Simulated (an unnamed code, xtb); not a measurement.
## COSe2: 4 structures ranked

4 gas-phase structures of COSe2, found in a search over its isomers (lower ones may exist). Each was relaxed with GFN2-xTB:

A. `O=C=[Se]=[Se]`, a singlet
B. `O=C1[Se][Se]1`, a singlet
C. `[Se]=C=[O+][Se-]`, a singlet
D. `[Se]=C1O[Se]1`, a singlet

Q: Which do you expect lowest at r2SCAN-D4/def2-SVP, and how would the others follow?

A: Calculated order at r2SCAN-D4/def2-SVP: B (0.0), A (19.8), D (38.4), C (46.0) kcal/mol.

Energies above the lowest of each column, in kcal/mol; the last columns are at B3LYP-D3(BJ)/6-311G** geometries and were run for some of them only (a dash: not run or not comparable):

```
structure  GFN2-xTB  HF/STO-3G  r2SCAN-D4/def2-SVP  B3LYP-D3(BJ)/6-311G**  CCSD(T)/def2-TZVPP
        B       0.0        0.0                 0.0                    0.0                 0.0
        A      18.9       42.2                19.8                   12.4                14.9
        D      32.9       40.1                38.4                      –                   –
        C      32.0       45.5                46.0                      –                   –
```

Every level run on B puts it lowest or level with the lowest. Frequencies (B3LYP-D3(BJ)/6-311G**) were run for A, B alone.

Over these structures GFN2-xTB departs from r2SCAN-D4/def2-SVP by 4.6 kcal/mol on average once a common shift is removed. The r2SCAN-D4/def2-SVP energy: about 1.6 s on a shared host (unnamed code, xtb 6.7.1 (Pople sets with spherical d functions)).

Hardware used for the timed runs behind this: 2 threads of Arm Neoverse V1. The machines were shared, and the unnamed code was a development build.
